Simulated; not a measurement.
A structure relaxed at r2SCAN-D4/def2-SVP, charge 1, singlet:

```xyz
20

B     1.496   -0.143   -0.297
C    -0.416    0.625    1.103
B     0.527   -0.865    1.102
B     0.233   -1.399   -0.577
B     0.203    0.214   -1.502
B    -1.136   -0.820    0.543
B     1.232    0.698    1.178
B    -1.167    0.851   -0.416
N    -1.080   -0.601   -1.013
B     0.486    1.402   -0.199
H     2.611   -0.341   -0.678
H    -0.926    1.100    1.947
H     0.720   -1.564    2.051
H     0.369   -2.494   -1.022
H     0.317    0.386   -2.674
H    -2.084   -1.354    1.022
H     1.889    1.200    2.031
H    -2.137    1.508   -0.620
H    -1.782   -0.981   -1.654
H     0.644    2.579   -0.326
```

Question: Give its formula, name or SMILES and point group.

Answer: [closo-2,10-CNB8]+ (CH10B8N⁺). Point group Cs (tolerance 0.1 Å).

Question: Summarise the bond lengths by kind (pairs closer than 1.2 times the sum of covalent radii, bridged metal pairs left out).

Answer: 15 × B–B 1.72 to 1.93 Å; 5 × B–C 1.65 to 1.76 Å; 4 × B–N 1.57 to 1.60 Å; 8 × B–H 1.19 Å; 1 × H–N 1.02 Å; 1 × C–H 1.09 Å.

The r2SCAN-D4/def2-SVP relaxation behind this (20 atoms in its input) needed 33 s of wall time on 6 threads of Intel Xeon at 2.5 GHz. Launch command: `dft run in.yaml --threads 6 --pin off --events-out ev --progress --plain --max-ram 7833MiB`. The host was shared with other jobs. The program was a development build.
